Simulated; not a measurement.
Geometry optimisation, RHF/def2-SVP.

input.yaml

```yaml
crystal:
  periodic: [false, false, false]
  atoms:
    - { symbol: Ge, position_ang: [-0.598738, -0.315755, -1.723092] }
    - { symbol: H, position_ang: [0.886861, -0.618805, -1.804768] }
    - { symbol: H, position_ang: [-1.253746, -0.75987, -3.044146] }
    - { symbol: H, position_ang: [-0.808412, 1.199013, -1.582302] }
    - { symbol: C, position_ang: [-1.42959, -1.291588, -0.238345] }
    - { symbol: H, position_ang: [1.410507, -0.052563, -0.038136] }
    - { symbol: "N", position_ang: [1.544708, 0.846465, 0.392801] }
    - { symbol: C, position_ang: [1.044824, 0.951173, 1.742051] }
    - { symbol: H, position_ang: [-0.998101, -1.014764, 0.721892] }
    - { symbol: H, position_ang: [-1.295068, -2.364869, -0.380982] }
    - { symbol: H, position_ang: [-2.4999, -1.083521, -0.206945] }
    - { symbol: H, position_ang: [1.206893, 1.566273, -0.214369] }
    - { symbol: H, position_ang: [-0.049606, 0.939927, 1.83362] }
    - { symbol: H, position_ang: [1.436192, 0.12418, 2.338048] }
    - { symbol: H, position_ang: [1.403076, 1.874806, 2.204773] }
basis:
  gaussian: { orbitals: def2-SVP }
hamiltonian:
  xc: hf
relax:
  f_tol: 0.03
  max_steps: 50
output:
  orbitals: {}
```

Launched with:

```bash
$ dft run input.yaml --threads 2 --pin off --max-ram 3072MiB --backend cpu --events-out ev --progress --plain --runs-dir out
```

Where does it end, and by what steps?

The run converged. The force dipped under the threshold on the way, but the program's further checks kept it going. After 13 steps the energy has fallen by 0.240 eV; H6 moved furthest, 0.73 Å.

```csv
step,energy less start (eV),largest force component (eV/Å),accepted
0,0.0000,0.597,yes
1,-0.1528,0.190,yes
2,-0.2118,0.168,yes
3,-0.2036,0.411,no
4,-0.2259,0.071,yes
5,-0.2315,0.121,yes
6,-0.2363,0.025,yes
7,-0.2378,0.031,yes
8,-0.2385,0.050,yes
9,-0.2389,0.044,yes
10,-0.2391,0.050,yes
11,-0.2393,0.055,yes
12,-0.2395,0.030,yes
13,-0.2396,0.013,yes
```

```xyz
15
Properties=species:S:1:pos:R:3
Ge -0.888 -0.453 -2.013
H 0.582 -0.830 -2.259
H -1.694 -0.775 -3.281
H -0.967 1.061 -1.757
C -1.602 -1.442 -0.477
H 1.941 0.023 0.462
N 1.920 0.986 0.744
C 1.238 1.163 2.006
H -1.027 -1.219 0.423
H -1.553 -2.516 -0.658
H -2.643 -1.170 -0.296
H 1.482 1.508 0.007
H 0.185 0.851 2.015
H 1.755 0.600 2.785
H 1.271 2.214 2.298
```

Time of the run: 48 s on 2 threads of Intel(R) Xeon(R) Platinum 8259CL CPU @ 2.50GHz (Skylake/Cascade Lake), with other jobs on the host, peak memory 0.33 GiB.
